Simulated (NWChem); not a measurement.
|  | SMILES | formula | geometry optimised at |
|---|---|---|---|
| A | C[O][SnH2][F] | CH5FOSn | PBE0/def2-SVP |
| B | [CH3][Ge]([NH2])([NH2])[NH2] | CH9GeN3 | PBE0/def2-SVP |
| C | [BeH][Br] | BeHBr | B3LYP/6-31G* (spherical d) |
| D | [Cl][Cu]<-[OH2] | CuH2OCl | B3LYP/6-31G* (spherical d) |

**Question.** Rank by dipole moment, lowest first, as NWChem gives it at B3LYP/def2-TZVPP; def2 core potentials past Kr. Flexible species stand in one conformer each, which need not be the lowest.

**Answer.** C (0.28 D), B (2.13 D), A (2.46 D), D (8.21 D)
